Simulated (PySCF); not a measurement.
# Correlation energy of Co (cobalt, neutral)

[Ar] 3d6 4s2 4p1, one real determinant (an excited configuration). All numbers are calculated (PySCF 2.14, no relativity, point nucleus, in def2-TZVPPD (6s6p4d2f1g, 67 functions)). Frozen: [Ar]; 9 electrons correlated.

```csv
level,correlation energy (mhartree)
CCSD,-203.87
(T),-27.48
CCSD(T),-231.35
```

Diagnostics: T1 = 0.045, D1 = 0.1805, largest double amplitude 0.309.

Task: Is a single reference adequate?

Result: Not fully. The real determinant used has ⟨L²⟩ near 8 against 12 for a pure F term, so it mixes terms. T1 exceeds 0.03, a sign that the reference determinant is poor. A double-excitation amplitude exceeds 0.15, a sign of near-degeneracy.

The reference is one real determinant that mixes LS terms of this configuration.
